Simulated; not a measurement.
Computed with an electronic-structure code on PBE0-D4/def2-TZVP structures; ΔE is electronic, products minus reactants. CCSD(T)/CBS is the MP2 limit (def2-TZVPP, def2-QZVPP) plus CCSD(T) − MP2 in def2-TZVPP, frozen cores. Functionals use def2-TZVPP. B3LYP here is the variant with VWN-RPA as its local correlation; programs differ in this. Each species was taken in one conformer, which may not be the lowest.

`N=[CH][Al]([SH])[Cl]` + `CC(F)Cl` → `[SH][Al]([Cl])[Cl]` + `CC(F)C=N`  (formal exchange of groups at the Al–C bond)

`N=[CH][Al]([SH])[Cl]`:

Z-matrix (Å, degrees):
```
C
Al 1 1.968
N 1 1.273 2 122.8
H 1 1.097 2 122.1 3 180.0
Cl 2 2.093 1 123.3 3 -179.7
S 2 2.174 1 116.2 3 0.3
H 3 1.024 1 112.4 2 -0.0
H 6 1.345 2 91.9 1 -179.9
```

`CC(F)Cl`:

```xyz
8

C     0.111   -0.771    0.212
C    -0.020    0.636   -0.288
F     1.054    1.376    0.109
Cl   -1.499    1.408    0.342
H    -0.738   -1.369   -0.118
H     1.031   -1.207   -0.184
H     0.151   -0.778    1.302
H    -0.089    0.705   -1.374
```

`[SH][Al]([Cl])[Cl]`:

Z-matrix (Å, degrees):
```
Al
S 1 2.158
Cl 1 2.080 2 121.1
Cl 1 2.076 2 119.0 3 180.0
H 2 1.345 1 92.1 3 0.0
```

`CC(F)C=N`:

Z-matrix (Å, degrees):
```
C
C 1 1.511
H 1 1.091 2 110.3
H 1 1.092 2 110.2 3 119.7
H 1 1.092 2 110.2 3 -120.5
F 2 1.384 1 109.4 3 59.4
C 2 1.503 1 112.2 3 -179.0
H 2 1.098 1 110.3 3 -57.9
N 7 1.258 2 126.7 1 -119.6
H 7 1.095 2 114.5 1 60.0
H 9 1.023 7 109.9 2 -0.7
```

```json
{"level": "PBE-D4", "ΔE (kJ/mol)": "-189.7"}
{"level": "B3LYP-D4", "ΔE (kJ/mol)": "-199.6"}
{"level": "ωB97M-V", "ΔE (kJ/mol)": "-203.6"}
{"level": "B2PLYP", "ΔE (kJ/mol)": "-203.6"}
{"level": "PBE", "ΔE (kJ/mol)": "-189.6"}
{"level": "HF/def2-TZVPP", "ΔE (kJ/mol)": "-222.9"}
{"level": "SCS-MP2/def2-TZVPP", "ΔE (kJ/mol)": "-206.6"}
{"level": "HF/CBS(def2)", "ΔE (kJ/mol)": "-222.7"}
```

**Question.** What does CCSD(T)/CBS give? (An estimate is asked.)

**Answer.** The calculation gave: -205.9 kJ/mol. The listed levels differ from it by 16.2, 6.3, 2.3, 2.3, 16.3, -17.0, -0.7, -16.8 kJ/mol.

Largest T1 diagnostic among the species: 0.012.

From PBE to PBE0 (25 % exact exchange), in def2-TZVPP and without D4, ΔE moves by −12.6 kJ/mol. In def2-TZVPP, CCSD(T) changes the Hartree–Fock value by +18.4 kJ/mol (the triples alone add +4.3 kJ/mol) and MP2 changes it by +13.6 kJ/mol.

CCSD(T)/CBS has its own doubt, a few kJ/mol and more with outer-core shells, so smaller differences from it don't rank the levels.

Wall-clock times of runs on species here (5 to 11 atoms): PBE-D4/def2-TZVPP single point (4 runs), 1.2 to 2.3 s each; B3LYP-D4/def2-TZVPP single point (4 runs), 2.6 to 3.8 s each; B97M-V/def2-TZVPP single point (3 runs), 4.1 to 6 s each; MP2/def2-QZVPP single point (4 runs), 4.8 to 25 s each; PBE0-D4/def2-TZVP relaxation (4 runs), 8.5 to 26 s each; PBE0-D4/def2-TZVP vibrational analysis (3 runs), 32 to 86 s each. They ran on 2 to 4 threads of various AMD EPYC and Arm Neoverse processors (where recorded). Some hosts were shared, so the times are rough. The program was a development build.
